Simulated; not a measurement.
C2H6F2MoN2, SMILES `C[N]=[Mo]([F])([F])=[N]C`, relaxed with RKS PBE0-D4/def2-TZVP from a PBE-D4/def2-SVP geometry. The force threshold is 0.005 eV/Å; the program also tests the step.

The species carries charge 0 and has multiplicity 1. Mo takes the def2 core potential.

Start:

```xyz
13

C    -0.269   -2.011   -1.023
N     0.673   -1.312   -0.217
Mo    1.363   -0.016    0.716
F     1.493   -0.611    2.497
F     2.915    0.558   -0.181
N     0.228    1.301    0.689
C    -0.957    2.025    0.379
H    -1.209   -1.433   -1.169
H    -0.535   -2.985   -0.556
H     0.161   -2.227   -2.027
H    -0.704    3.009   -0.076
H    -1.546    2.225    1.302
H    -1.612    1.476   -0.334
```

```
step  energy (eV)  largest force (eV/Å)  largest move (Å)
   1  -12438.3760                 1.132             0.000
   2  -12438.4436                 0.232             0.028
   3  -12438.4475                 0.042             0.020
   4  -12438.4477                 0.028             0.004
   5  -12438.4477                 0.007             0.007
   6  -12438.4477                 0.009             0.008
   7  -12438.4478                 0.014             0.031
   8  -12438.4479                 0.013             0.013
   9  -12438.4479                 0.012             0.022
  10  -12438.4479                 0.012             0.012
  11  -12438.4479                 0.007             0.008
  12  -12438.4479                 0.001             0.003
```

End:

```xyz
13

C    -0.269   -1.980   -1.033
N     0.669   -1.290   -0.223
Mo    1.344   -0.017    0.708
F     1.504   -0.617    2.472
F     2.901    0.562   -0.152
N     0.220    1.279    0.691
C    -0.965    1.995    0.382
H    -1.158   -1.372   -1.231
H    -0.585   -2.903   -0.536
H     0.188   -2.249   -1.990
H    -0.716    2.919   -0.150
H    -1.490    2.266    1.304
H    -1.644    1.406   -0.243
```

It took 37 s on 2 threads of an AMD EPYC 7R13 on a shared host and a share of an NVIDIA H100 80 GB, with 0.91 GiB of host memory at the peak.
